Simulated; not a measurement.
Values are calculated unless marked as measured or tabulated.
Ionisation ladder of protactinium, from Pa XLV to Pa LXVI. Each ion is in the ground configuration listed by NIST, and IE = E(next ion) - E(this ion). Code: a radial shooting solver on a logarithmic mesh with Libxc functionals. Model: non-relativistic Kohn-Sham, TPSS, spin-polarised, spherical densities, point nucleus; open shells are filled with parallel spins first (spin-orbit coupling, left out, can overturn this in heavy ions); meta-GGA in the generalised Kohn-Sham scheme; relativity is left out, which matters for an element this heavy.

species        configuration  IE, Delta-SCF (eV)  -e(HOMO) (eV)     HOMO  <r> HOMO (bohr)  IE, NIST (eV)       kind  error (eV)
Pa XLV         [Kr] 4d10 4f1              2143.5         2106.5    4f up            0.301           2130     theory       +13.5
Pa XLVI            [Kr] 4d10              2496.0         2462.0       4d            0.327           2483     theory       +13.0
Pa XLVII            [Kr] 4d9              2564.1         2530.0  4d down            0.326           2550     theory       +14.1
Pa XLVIII           [Kr] 4d8              2632.6         2598.3  4d down            0.324           2620     theory       +12.6
Pa XLIX             [Kr] 4d7              2701.3         2666.9  4d down            0.322           2696     theory        +5.3
Pa L                [Kr] 4d6              2770.2         2735.7  4d down            0.320           2766     theory        +4.2
Pa LI               [Kr] 4d5              2858.8         2823.3    4d up            0.318           2837     theory       +21.8
Pa LII              [Kr] 4d4              2930.0         2894.3    4d up            0.316           2968     theory       -38.0
Pa LIII             [Kr] 4d3              3001.4         2965.6    4d up            0.315           3040     theory       -38.6
Pa LIV              [Kr] 4d2              3073.2         3037.3    4d up            0.313           3119     theory       -45.8
Pa LV               [Kr] 4d1              3145.1         3109.1    4d up            0.311           3193     theory       -47.9
Pa LVI                  [Kr]              3423.6         3389.5       4p            0.324           3488     theory       -64.4
Pa LVII    [Ar] 3d10 4s2 4p5              3491.2         3457.5  4p down            0.323           3558     theory       -66.8
Pa LVIII   [Ar] 3d10 4s2 4p4              3557.6         3524.7  4p down            0.322           3637     theory       -79.4
Pa LIX     [Ar] 3d10 4s2 4p3              3646.6         3611.9    4p up            0.320           3709     theory       -62.4
Pa LX      [Ar] 3d10 4s2 4p2              3715.5         3681.2    4p up            0.319           4077     theory      -361.5
Pa LXI     [Ar] 3d10 4s2 4p1              3783.0         3749.6    4p up            0.318           4161     theory      -378.0
Pa LXII        [Ar] 3d10 4s2              3962.1         3930.4       4s            0.322           4370     theory      -407.9
Pa LXIII       [Ar] 3d10 4s1              4036.9         4005.0    4s up            0.321           4454  semi-emp.      -417.1
Pa LXIV            [Ar] 3d10              7207.0         7125.8       3d            0.138           7181     theory       +26.0
Pa LXV              [Ar] 3d9              7369.8         7288.3  3d down            0.137           7341     theory       +28.8
Pa LXVI             [Ar] 3d8              7533.4         7451.5  3d down            0.137           7510     theory       +23.4

Reference values: NIST Atomic Spectra Database (exp. = measured, semi-emp. = semi-empirical, theory = theoretical value adopted there). The ionisation energy per charge of the ion left behind rises most, in proportion, at Pa LXIV ([Ar] 3d10), from 64.078 to 112.61 eV. Relativity is left out here, which matters for elements this heavy. Open shells are spherical and high-spin; term and fine-structure splittings are not resolved.

Cost: 23 timed runs behind this took 0.12 to 0.21 s of wall time each (median 0.17 s), on one thread (processor not recorded).
